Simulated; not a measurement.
C₃H₆N₃NiO₃S₃⁻, relaxed as a triplet with UKS r2SCAN-D4/def2-SVP, starting from the GFN2-xTB geometry. Force threshold 0.03 eV/Å.

Start:

```xyz
19

Ni   -0.0544   -0.0337   -0.0087
N    -0.1619    1.3791    1.3342
C     0.3318    2.3509    1.7751
S     0.8399    3.6843    2.4753
O    -0.9038   -1.8307   -1.3996
H    -1.2621   -2.1762   -0.5708
H    -0.0078   -2.1773   -1.4752
N     1.1644   -1.3820    0.6994
C     2.1585   -1.6226    1.2789
S     3.4506   -2.1306    2.0526
O    -2.0935    0.7945   -1.0094
H    -1.9442    0.1094   -1.6748
H    -1.6226    1.5781   -1.3141
N     0.8361    0.7544   -1.5546
C     1.8375    1.1522   -2.0250
S     3.0934    1.7129   -2.8214
O    -1.8595   -1.0649    1.2419
H    -2.3787   -0.3079    0.9397
H    -1.4238   -0.7898    2.0565
```

```csv
step,energy (eV),largest force component (eV/Å),SCF passes
1,-87340.1495,2.396,36
2,-87340.3269,0.722,45
3,-87340.3944,0.648,38
4,-87340.4315,0.360,32
5,-87340.4865,0.162,36
6,-87340.5117,0.476,36
7,-87340.5474,0.050,44
8,-87340.5593,0.551,41
9,-87340.5727,0.054,38
10,-87340.5837,0.023,35
11,-87340.5911,0.459,37
12,-87340.5978,0.268,33
13,-87340.6075,0.453,36
14,-87340.6168,0.186,31
15,-87340.6235,0.133,31
16,-87340.6278,0.647,34
17,-87340.6379,0.603,35
18,-87340.6783,0.129,33
19,-87340.6813,0.125,32
20,-87340.7014,0.355,35
21,-87340.7331,0.082,35
22 (rejected),-87340.6755,1.031,33
23,-87340.7420,0.044,28
24,-87340.7474,0.170,28
25,-87340.7500,0.205,27
26,-87340.7526,0.171,33
27,-87340.7543,0.216,34
28,-87340.7556,0.180,30
29,-87340.7569,0.003,30
```

Force components are those of the run's own axes.

End:

```xyz
19

Ni   -0.3350   -0.1430   -0.0829
N    -0.3518    1.5284    1.0335
C    -0.1416    2.4777    1.7275
S     0.0974    3.7635    2.6665
O    -0.6187   -1.9419   -1.2778
H     0.0052   -2.4057   -0.6878
H    -0.0226   -1.5498   -1.9447
N     0.8937   -1.3544    0.9483
C     1.7839   -1.9235    1.5056
S     2.9567   -2.7260    2.2624
O    -1.8678    0.9445   -1.1845
H    -1.2071    1.1281   -1.8790
H    -1.7331    1.6889   -0.5668
N     0.7876    0.3889   -1.6635
C     1.5828    0.8175   -2.4451
S     2.6275    1.3824   -3.5322
O    -1.7582   -0.8081    1.4261
H    -1.6642    0.0582    1.8655
H    -1.0347   -1.3259    1.8290
```

Bonds formed: Ni1–O5, Ni1–O11, Ni1–O17 (atoms count from 1).

The force fell under the threshold at step 10, but the optimiser went on and released 0.173 eV more. No frequencies were taken in this run, so the end may be a saddle point.

Run time 3.8 min (2 threads of AMD EPYC 7R13 on a shared host and a share (18 GiB) of an NVIDIA H100 80GB HBM3), peak host memory 0.94 GiB.
